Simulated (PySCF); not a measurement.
The aim was a calculation of F6S, charge -1, doublet, geometry from GFN2-xTB (a state made from the parent by changing its charge; the spin is typed, not shown lowest) with SVWN5/6-31G (PySCF).

The PySCF input:
```python
from pyscf import gto, scf, dft

mol = gto.Mole()
mol.atom = '''
F     0.67469720   -0.51413191   -1.55482398
S    -0.00000000   -0.00000000   -0.00000000
F     1.44577462   -0.60277396    0.82669513
F    -0,76911961   -1.58409516    0.19006075
F    -1.44577462    0.60277396   -0.82669513
F     0.76911961    1.58409516   -0.19006075
F    -0.67469720    0.51413191    1.55482398
'''
mol.basis = '6-31g'
mol.charge = -1
mol.spin = 1
mol.verbose = 4
mol.build()

mf = dft.UKS(mol)
mf.xc = 'lda,vwn'
mf.kernel()
```

Output, abridged:

```

cycle= 19 E= -991.714238490158  delta_E= -0.158  |g|= 0.291  |ddm|= 1.31

cycle= 20 E= -991.719728177704  delta_E= -0.00549  |g|= 0.267  |ddm|= 0.954

cycle= 21 E= -988.172322509144  delta_E= 3.55  |g|= 1.29  |ddm|= 2.43
cycle= 22 E= -991.724786321372  delta_E= -3.55  |g|= 0.242  |ddm|= 2.24

cycle= 23 E= -991.72696965271  delta_E= -0.00218  |g|= 0.223  |ddm|= 0.0703
cycle= 24 E= -991.727882596588  delta_E= -0.000913  |g|= 0.217  |ddm|= 0.0356
cycle= 25 E= -991.573551744624  delta_E= 0.154  |g|= 0.424  |ddm|=  1.3

cycle= 26 E= -991.727212159987  delta_E= -0.154  |g|= 0.226  |ddm|=  1.3

cycle= 27 E= -991.726915180063  delta_E= 0.000297  |g|= 0.225  |ddm|= 0.0297
cycle= 28 E= -991.57154667543  delta_E= 0.155  |g|= 0.43  |ddm|=  1.3
cycle= 29 E= -991.572049655639  delta_E= -0.000503  |g|= 0.426  |ddm|= 0.0221
cycle= 30 E= -991.570092163181  delta_E= 0.00196  |g|= 0.436  |ddm|= 0.0265
cycle= 31 E= -991.568009836242  delta_E= 0.00208  |g|= 0.443  |ddm|= 0.0132
cycle= 32 E= -991.568390574351  delta_E= -0.000381  |g|= 0.443  |ddm|= 0.0223
cycle= 33 E= -991.568804630648  delta_E= -0.000414  |g|= 0.44  |ddm|= 0.0164
cycle= 34 E= -991.567570657985  delta_E= 0.00123  |g|= 0.446  |ddm|= 0.0274
cycle= 35 E= -991.567754934895  delta_E= -0.000184  |g|= 0.443  |ddm|= 0.0241
cycle= 36 E= -973.667965471805  delta_E= 17.9  |g|= 2.16  |ddm|= 4.05

cycle= 37 E= -991.612013641757  delta_E= -17.9  |g|= 0.582  |ddm|= 3.88
cycle= 38 E= -979.781648644564  delta_E= 11.8  |g|= 1.95  |ddm|= 3.44
cycle= 39 E= -991.70984660587  delta_E= -11.9  |g|= 0.316  |ddm|= 3.39
cycle= 40 E= -991.549514459163  delta_E= 0.16  |g|= 0.489  |ddm|= 1.33

cycle= 41 E= -991.726825803495  delta_E= -0.177  |g|= 0.22  |ddm|= 1.31
cycle= 42 E= -991.572637007468  delta_E= 0.154  |g|= 0.424  |ddm|=  1.3

cycle= 43 E= -991.726084061959  delta_E= -0.153  |g|= 0.225  |ddm|=  1.3

cycle= 44 E= -991.575982800523  delta_E= 0.15  |g|= 0.414  |ddm|=  1.3
cycle= 45 E= -991.574191035283  delta_E= 0.00179  |g|= 0.42  |ddm|= 0.0159
cycle= 46 E= -991.574181616409  delta_E= 9.42e-06  |g|= 0.42  |ddm|= 0.0281
cycle= 47 E= -991.568300783002  delta_E= 0.00588  |g|= 0.443  |ddm|= 0.032
cycle= 48 E= -991.571556113437  delta_E= -0.00326  |g|= 0.43  |ddm|= 0.0119
cycle= 49 E= -991.572235405791  delta_E= -0.000679  |g|= 0.427  |ddm|= 0.0176

cycle= 50 E= -991.726526308854  delta_E= -0.154  |g|= 0.224  |ddm|=  1.3
SCF not converged.
SCF energy = -991.726526308854 after 50 cycles  <S^2> = 0.75095863  2S+1 = 2.0009584
```

**Question.** Why isn't this the intended calculation, and what should change?

**Answer.** A coordinate of atom 4 has a decimal comma. The run doesn't converge: `SCF not converged.`. Mend: use a decimal point.
```diff
-F    -0,76911961   -1.58409516    0.19006075
+    F    -0.76911961   -1.58409516    0.19006075
```
The mended run converges to -991.85419 Eh.
